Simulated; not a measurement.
Dispersion coefficients C6 (hartree bohr^6) between ground-configuration atoms and ions, from the Casimir-Polder integral (3/pi) of alpha_A(iw) alpha_B(iw). Method: scalar-relativistic Kohn-Sham, LB94 model potential, spin-polarised, spherical densities, finite nucleus; open shells are filled with parallel spins first (spin-orbit coupling, left out, can overturn this in heavy ions); Fermi nuclear charge, rms radius of each element as measured or else 0.836 A^(1/3) + 0.57 fm; computed with a radial shooting solver on a logarithmic mesh with Libxc functionals. Response by self-consistent Sternheimer equations with the Hartree and adiabatic LDA kernel, the relativistic mass of each level held fixed and spin-orbit coupling left out. For heavy and open-shell atoms this level of theory can miss by tens of per cent.

C6,Bi+,Ga,Sg,Xe+
Bi+,222.7,,,
Ga,252.1,313.6,,
Sg,368.8,437.4,624.9,
Xe+,183.1,200.7,298.7,152.4

Static polarisabilities (bohr^3): Bi+ ([Hg] 6p2) 24.89, Ga ([Ar] 3d10 4s2 4p1) 42.20, Sg ([Rn] 5f14 6d4 7s2) 50.82, Xe+ ([Kr] 4d10 5s2 5p5) 17.70. The combination rule 2 Ca Cb / ((alpha_b/alpha_a) Ca + (alpha_a/alpha_b) Cb) gives 248.3 for Ga-Bi+, against 252.1 from the integral.

Timing: 4 timed runs behind this needed 1.8 to 5.2 s of wall time each, on one thread (processor not recorded).
